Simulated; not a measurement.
The gradient vanishes at this geometry of C5H6 (point group Cs).

```xyz
11

C      1.3204    -0.1969    -0.0694
C      0.2085     0.3996     0.3167
C     -1.1287    -0.0140    -0.0831
C     -2.2550     0.5983     0.3191
C      2.4184    -0.7907    -0.4535
H      0.2866     1.2665     0.9842
H     -1.1874    -0.8781    -0.7512
H     -3.2361     0.2533    -0.0061
H     -2.2259     1.4630     0.9860
H      2.8528    -1.6157     0.1189
H      2.9465    -0.4853    -1.3616
```
Charge 0, spin multiplicity 1.

Question: Is this stationary point a minimum or a saddle point for PBE-D3(BJ)/def2-TZVP, restricted? Give the evidence from the Hessian.

Answer: Minimum. Vibrational wavenumbers (cm⁻¹): 127, 159, 339, 388, 490, 554, 708, 831, 866, 885, 896, 968 (the lowest ones). The finite-difference Hessian keeps the D3 coordination weights fixed.
